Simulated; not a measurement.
Sn2+, 48 electrons, occupied as [Ar] 3d10 4s2 4p4 4d10 5s2 5p2 (not the ground configuration). Calculated with a radial shooting solver on a logarithmic mesh with Libxc functionals: scalar-relativistic Kohn-Sham, r2SCAN, spin-unpolarised, spherical densities, finite nucleus; meta-GGA in the generalised Kohn-Sham scheme; Fermi nuclear charge, rms radius 4.6519 fm.

X-ray form factor f0, the Fourier transform of the density (f0(0) = 48):

sin(theta)/lambda (1/angstrom)  f0 (electrons)
0.05                                    47.246
0.1                                     45.226
0.15                                    42.489
0.2                                     39.564
0.25                                    36.761
0.3                                     34.192
0.4                                     29.744
0.5                                     26.097
0.6                                     23.186
0.8                                     19.133
1                                       16.366
1.25                                    13.462
1.5                                     10.899
2                                        7.355

The calculation behind this took 0.1 s on one thread (processor not recorded).
